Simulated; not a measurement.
The numbers below are computed, except where a source is named.
Species: the indium ion In3+. Configuration: [Ar] 3d10 4s2 4p5 4d10 5p1 (not the ground configuration).

Level of theory: scalar-relativistic Kohn-Sham, HCTH/407, spin-polarised, spherical densities, point nucleus; open shells are filled with parallel spins first (spin-orbit coupling, left out, can overturn this in heavy ions) (a radial shooting solver on a logarithmic mesh with Libxc functionals).

Energy parts (hartree):
total: -5880.27543
kinetic: 6128.50034
electron-nucleus: -14152.43547
Hartree: 2305.77855
exchange-correlation: -162.11884

Orbitals (lengths in bohr, moments of r in powers of bohr; <r^-3> diverges for s and p1/2; r(max) is where P^2 peaks; r(90%) holds 90 % of the orbital's charge):
orbital  occ.  eigenvalue (hartree)      <r^4>   r(max)  <r^-3>  r(90%)
1s up       1             -1021.199  3.723e-06  0.01923       -  0.0534
1s down     1             -1021.186  3.723e-06  0.01923       -  0.0534
2s up       1             -154.3977  0.0006513   0.1086       -   0.199
2s down     1             -154.3890  0.0006512   0.1086       -   0.199
2p up       3             -138.8311  0.0004672  0.08690    4376   0.183
2p down     3             -138.8181  0.0004672  0.08690    4375   0.183
3s up       1             -30.55379    0.02940   0.3154       -   0.512
3s down     1             -30.54225    0.02936   0.3154       -   0.512
3p up       3             -25.44676    0.03114   0.3086   803.4   0.521
3p down     3             -25.43330    0.03109   0.3086   803.4   0.521
3d up       5             -17.51011    0.02866   0.2577   110.6   0.510
3d down     5             -17.49590    0.02858   0.2577   110.6   0.510
4s up       1              -5.86969     0.9458   0.7672       -    1.22
4s down     1              -5.81457     0.9519   0.7676       -    1.22
4p up       3              -4.32784      1.356   0.8111   144.5    1.33
4p down     2              -4.27611      1.368   0.8120   143.7    1.33
4d up       5              -2.07510      3.532   0.9105   13.91    1.69
4d down     5              -2.03118      3.692   0.9135   13.74    1.70
4f up       0              -0.40781      544.8    3.248  0.1156    6.10
5s up       0              -1.34397      37.88    1.923       -    3.06
5s down     0              -1.34740      36.10    1.969       -    3.04
5p up       1              -1.01064      70.83    2.227   17.91    3.58
5p down     0              -1.02319      51.52    2.397   17.53    3.27
5d up       0              -0.59324      298.3    3.041   1.353    5.19
5d down     0              -0.53548      86.26    2.799   2.438    3.64

The highest occupied level is 5p up at -27.501 eV. The configuration is held as typed, so some empty levels lie below it. The density falls to 0.001 e/bohr^3 at r = 3.60 bohr. Spin moment in Bohr magnetons: 2.

Time and hardware: the run behind this took 0.41 s on one thread (processor not recorded).
